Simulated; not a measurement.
Neutral hydrogen, 1 electrons, occupied as 2s1 (not the ground configuration). Method: non-relativistic Kohn-Sham, LDA (Slater exchange, Perdew-Wang correlation), spin-polarised, spherical densities, point nucleus; open shells are filled with parallel spins first; computed with a radial shooting solver on a logarithmic mesh with Libxc functionals.

Unscreened Slater integrals over Kohn-Sham orbitals (hartree). They are taken over the spin-up orbitals. Empty in this configuration: 1s.

\begin{tabular}{lr}
integral & value \\ \hline
F0(2s,2s) & 0.15431 \\
F0(2s,1s) & 0.21384 \\
G0(2s,1s) & 0.021581 \\
F0(1s,1s) & 0.68237 \\
\end{tabular}

The calculation behind this took 0.05 s of wall time on one thread of Arm Neoverse N1. The host was shared with other jobs.
